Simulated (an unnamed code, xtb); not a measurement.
PBE against PBE0 for dimethyl telluride (SMILES C[Te]C), multiplicity 1. Each level is taken at its own relaxed geometries (xtb for GFN2-xTB; the unnamed code for the rest; where no basis is named, def2-TZVP with def2 ECPs; correlated levels with the program's default frozen cores; DFT functionals carry a dispersion term only where D3 is named).

The structure compared is the lowest at PBE0 among those that both levels reach and that pass the checks made (modes over 15 cm⁻¹, clear bonding, no singlet with degenerate open orbitals and, where defined, T1 under 0.022 for singlets or 0.03 for open shells and <S²> within 0.1 of the pure value). Its geometry at PBE0:

```xyz
9

C      1.5575    -0.2199    -0.0091
Te    -0.0572    -0.2867    -1.4073
C     -1.5567     0.2235     0.0271
H      2.4674    -0.4625    -0.5569
H      1.6421     0.7802     0.4117
H      1.3985    -0.9567     0.7758
H     -1.5930    -0.5317     0.8100
H     -2.5102     0.2482    -0.4993
H     -1.3483     1.2055     0.4476
```
Charge 0, spin multiplicity 1.

```json
[
 {"quantity": "C[C][TeH3] (C1) above C[Te]C (C2v) (kcal/mol)", "GFN2-xTB": "-", "PBE": "?", "PBE0": "154.3", "MP2": "-"},
 {"quantity": "mean C–H bond (Å)", "GFN2-xTB": "1.082", "PBE": "?", "PBE0": "1.089", "MP2": "1.088"},
 {"quantity": "mean C–Te bond (Å)", "GFN2-xTB": "2.161", "PBE": "?", "PBE0": "2.137", "MP2": "2.126"},
 {"quantity": "highest mode (cm⁻¹)", "GFN2-xTB": "3082", "PBE": "?", "PBE0": "3181", "MP2": "3201"},
 {"quantity": "harmonic zero-point energy (kcal/mol)", "GFN2-xTB": "45.31", "PBE": "?", "PBE0": "45.86", "MP2": "46.36"}
]
```

Q: Estimate the withheld PBE values from the levels shown.

A: 
- C[C][TeH3] (C1) above C[Te]C (C2v) (kcal/mol), PBE: 146.1
- mean C–H bond (Å), PBE: 1.096
- mean C–Te bond (Å), PBE: 2.162
- highest mode (cm⁻¹), PBE: 3100
- harmonic zero-point energy (kcal/mol), PBE: 44.47

PBE − PBE0: C[C][TeH3] (C1) above C[Te]C (C2v) (kcal/mol) -8.3; mean C–H bond (Å) +0.007; mean C–Te bond (Å) +0.025; highest mode (cm⁻¹) -81; harmonic zero-point energy (kcal/mol) -1.39.

A dash: that level gave no like point that passes the checks.

Energy differences are electronic, without zero-point terms. The ab initio and DFT runs are restricted. MP2 started from a stationary point reached with PBE0/def2-TZVP with def2 ECPs. Only some starts were tried; other isomers or loose complexes may lie lower. Modes are matched by rank, not by symmetry. 

PBE0 is itself an approximate functional, so these are differences between two approximations. Differences are taken before rounding.
PBE, PBE0: The multiplicity was held at 1; other spin states were not compared, and one may lie lower.
Bonds are judged by distance (1.2 times the sum of covalent radii, 1.32 for bridging hydrogen, 1.5 where pieces are held stiffly; atoms across a flat four-ring of two O, N, S or halogen bridges, and doubly bridged s-block atoms, are not joined).
